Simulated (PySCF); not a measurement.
All runs: PySCF with density fitting, gas phase, non-relativistic, closed shells, each molecule at its own PBE0-D3(BJ)/def2-TZVP geometry. Shieldings use GIAOs. Starting from KT3/pcSseg-2, one thing was changed at a time: the functional to PBE0, the functional to wB97X-D, the functional to B97-2.

Changes against KT3/pcSseg-2 in 7 molecules:

```
     molecule  changed to  HOMO energy (eV)  mean 1H shielding (ppm)  mean 13C shielding (ppm)  mean 17O shielding (ppm)
     C1CCOCC1        PBE0             -1.34                    +0.01                      +4.0                     +21.1
     C1CCOCC1     wB97X-D             -3.23                    +0.16                      +4.7                     +26.9
     C1CCOCC1       B97-2             -1.07                    +0.12                      +3.4                     +19.5
  CC(C)(C)C=O        PBE0             -1.37                    -0.11                      -0.8                     -56.2
  CC(C)(C)C=O     wB97X-D             -3.27                    -0.01                      -1.2                     -59.3
  CC(C)(C)C=O       B97-2             -1.09                    -0.01                      -0.5                     -36.9
CC(=O)c1ccoc1        PBE0             -1.23                    -0.19                      -7.5                     -29.4
CC(=O)c1ccoc1     wB97X-D             -3.02                    -0.08                      -8.8                     -27.6
CC(=O)c1ccoc1       B97-2             -0.98                    -0.05                      -5.6                     -18.8
    C=COC(C)C        PBE0             -1.17                    -0.13                      -1.4                     +11.2
    C=COC(C)C     wB97X-D             -3.02                    -0.03                      -1.9                     +19.0
    C=COC(C)C       B97-2             -0.90                    -0.01                      -1.0                     +13.0
      CCCCC=O        PBE0             -1.40                    -0.07                      +0.3                     -59.5
      CCCCC=O     wB97X-D             -3.31                    +0.07                      +0.6                     -61.5
      CCCCC=O       B97-2             -1.12                    +0.04                      +0.5                     -39.3
CC(=O)c1ccco1        PBE0             -1.16                    -0.21                      -7.7                     -30.7
CC(=O)c1ccco1     wB97X-D             -2.91                    -0.11                      -9.1                     -29.9
CC(=O)c1ccco1       B97-2             -0.92                    -0.07                      -5.8                     -20.0
      C=CCOCC        PBE0             -1.32                    -0.12                      -1.7                     +17.4
      C=CCOCC     wB97X-D             -3.22                     0.00                      -1.7                     +22.1
      C=CCOCC       B97-2             -1.05                    +0.01                      -0.9                     +16.1
```

For `CCC(=O)CC` the KT3/pcSseg-2 run gave HOMO energy -5.75 eV, mean 1H shielding 30.04 ppm, mean 13C shielding 122.5 ppm, mean 17O shielding -259.8 ppm. The changed runs lost their labels:

```csv
run,HOMO energy (eV),mean 1H shielding (ppm),mean 13C shielding (ppm),mean 17O shielding (ppm)
A,-6.86,30.06,122.2,-295.3
B,-7.15,29.96,122.2,-312.2
C,-9.05,30.07,121.9,-312.7
```

Problem. Which run belongs to which change?

Solution. A: B97-2; B: PBE0; C: wB97X-D.

| run | change of HOMO energy (eV), here / mean of the others | change of mean 1H shielding (ppm), here / mean of the others | change of mean 13C shielding (ppm), here / mean of the others | change of mean 17O shielding (ppm), here / mean of the others | next best match |
| --- | --- | --- | --- | --- | --- |
| A | -1.11 / -1.02 | +0.02 / 0.00 | -0.3 / -1.4 | -35.5 / -9.5 | PBE0 |
| B | -1.40 / -1.28 | -0.08 / -0.12 | -0.3 / -2.1 | -52.4 / -18.0 | B97-2 |
| C | -3.30 / -3.14 | +0.03 / 0.00 | -0.6 / -2.5 | -52.9 / -15.8 | PBE0 |

Each run is given to the change whose mean effect on the other molecules lies nearest, every quantity measured in units of its scatter between molecules.

Problem. Would one quantity have been enough? Give each run to the change with the nearest mean effect on that quantity alone.

Solution. HOMO energy: 3 of 3 runs rightly; mean 1H shielding: 2 of 3 runs rightly; mean 13C shielding: 1 of 3 runs rightly; mean 17O shielding: 1 of 3 runs rightly.

Only sets that this rule tells apart clearly are shown.

Wall times with 14 to 16 atoms in the input: B97-2/pcSseg-2 NMR shielding (8 runs), 42 to 83 s each; PBE0/pcSseg-2 NMR shielding (8 runs), 46 to 95 s each; wB97X-D/pcSseg-2 NMR shielding (8 runs), 58 s to 1.8 min each; KT3/pcSseg-2 NMR shielding (8 runs), 62 s to 1.7 min each. They ran on one thread of various Arm Neoverse and Intel Xeon processors. This isn't a like-for-like benchmark. The hosts were shared with other jobs, which can slow a run.
